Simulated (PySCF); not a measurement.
Choosing a molecule for a target property.

Species are written as SMILES; each is one conformer at its optimised geometry, gas phase, non-relativistic unless stated; the electronic structure was computed with PySCF and density fitting.

Dipoles, sizes and rotational constants follow the conformer. The torsions of the flexible species, by atom-mapped SMILES:
- `[CH3:1][C:2]#[C:3][CH2:4][N:5]([CH3:6])[CH:7]=[O:8]`: C3–C4–N5–C6 64°, C4–N5–C7–O8 -2°
- `[OH:1][C@@H:2]1[CH2:3][C@@H:4]1[F:5]`: H–O1–C2–C3 51°
- `[CH3:1][CH:2]([CH3:3])[C:4](=[O:5])[CH2:6][C:7]#[N:8]`: C1–C2–C4–O5 -89°, C2–C4–C6–C7 64°
- `[CH2:1]=[CH:2][CH2:3]/[CH:4]=[CH:5]/[C:6]([NH2:7])=[O:8]`: C1–C2–C3–C4 121°, C2–C3–C4–C5 -120°, C4–C5–C6–N7 -178°, H–N7–C6–C5 1°, H–N7–C6–C5 179°
- `[CH3:1][CH2:2][O:3][CH2:4][CH:5]([CH3:6])[CH3:7]`: C1–C2–O3–C4 -71°, C2–O3–C4–C5 -171°, O3–C4–C5–C6 -65°
- `[O:1]=[CH:2][N:3]1[SiH2:4][NH:5][Si@H:6]1[PH2:7]`: O1–C2–N3–Si4 -171°, H–P7–Si6–N5 166°, H–P7–Si6–N5 73°

The conformers of `FC[C@@H]1CO[C@@H](F)CO1` aren't listed.

Problem. Wanted: smallest rotational constant between 1 GHz and 1.23 GHz (GFN2-xTB) and electronic spatial extent ⟨r²⟩ about the centre of nuclear charge below 1100 bohr² (PBE0/def2-SVPD), at GFN2-xTB geometries. Which candidate meets both?
A. `C=CC/C=C/C(N)=O`
B. `CN1C=C(F)C=[N+]1C`
C. `[C@@H]1(C[C@H]1O)F`
D. `CC#CCN(C)C=O`
E. `CCOCC(C)C`
F. `CC(C)C(=O)CC#N`

Solution. B. Computed values:
```csv
species,smallest rotational constant,electronic spatial extent ⟨r²⟩ about the centre of nuclear charge
C=CC/C=C/C(N)=O,0.772 GHz,1489 bohr²
CC#CCN(C)C=O,0.916 GHz,1309 bohr²
CCOCC(C)C,1.140 GHz,1155 bohr²
CN1C=C(F)C=[N+]1C,1.195 GHz,937 bohr²
CC(C)C(=O)CC#N,1.270 GHz,1061 bohr²
[C@@H]1(C[C@H]1O)F,3.681 GHz,366 bohr²
```

Problem. Wanted: dipole moment below 3.7 D (PBE0/def2-SVPD) and HOMO–LUMO gap below 7.9 eV (PBE0/def2-SVPD), at GFN2-xTB geometries. Which candidate meets both?
A. `CC#CCN(C)C=O`
B. `O[C@@H]1C[C@@H]1F`
C. `CC(C)C(=O)CC#N`
D. `O=CN1[SiH2]N[Si@H]1P`

Solution. C. Computed values:
```
             species  dipole moment  HOMO–LUMO gap
   O[C@@H]1C[C@@H]1F         1.73 D        8.03 eV
      CC(C)C(=O)CC#N         3.52 D        6.63 eV
O=CN1[SiH2]N[Si@H]1P         3.96 D        6.49 eV
        CC#CCN(C)C=O         4.34 D        7.71 eV
```

Problem. Wanted: lowest singlet excitation between 5.6 eV and 6 eV (TDDFT PBE0/def2-SVPD) and lowest triplet excitation (Tamm–Dancoff) below 6 eV (TDA PBE0/def2-SVPD), at GFN2-xTB geometries. Which candidate meets both?
A. `O=CN1[SiH2]N[Si@H]1P`
B. `O[C@@H]1C[C@@H]1F`
C. `CC#CCN(C)C=O`
D. `CCOCC(C)C`
E. `CC(C)C(=O)CC#N`

Solution. C. Computed values:
| species | lowest singlet excitation | lowest triplet excitation (Tamm–Dancoff) |
| --- | --- | --- |
| CC(C)C(=O)CC#N | 4.41 eV | 3.81 eV |
| O=CN1[SiH2]N[Si@H]1P | 5.40 eV | 4.92 eV |
| CC#CCN(C)C=O | 5.78 eV | 5.11 eV |
| O[C@@H]1C[C@@H]1F | 6.59 eV | 6.28 eV |
| CCOCC(C)C | 6.97 eV | 6.83 eV |

Problem. Wanted: static isotropic polarisability above 70 au (PBE0/def2-SVPD) and HOMO energy above -7.4 eV (PBE0/def2-SVPD), at GFN2-xTB geometries. Which candidate meets both?
A. `O[C@@H]1C[C@@H]1F`
B. `CC(C)C(=O)CC#N`
C. `FC[C@@H]1CO[C@@H](F)CO1`
D. `CC#CCN(C=O)C`

Solution. D. Computed values:
```csv
species,static isotropic polarisability,HOMO energy
O[C@@H]1C[C@@H]1F,40.0 au,-7.46 eV
FC[C@@H]1CO[C@@H](F)CO1,67.2 au,-7.80 eV
CC(C)C(=O)CC#N,76.4 au,-7.91 eV
CC#CCN(C=O)C,83.9 au,-7.28 eV
```

Time and hardware: 8 timed runs behind this (TDDFT PBE0/def2-SVPD; inputs of 10 to 21 atoms) needed 15 to 62 s of wall time each (median 34 s), on one thread of various AMD EPYC, Arm Neoverse and Intel Xeon processors. The hosts were shared with other jobs.
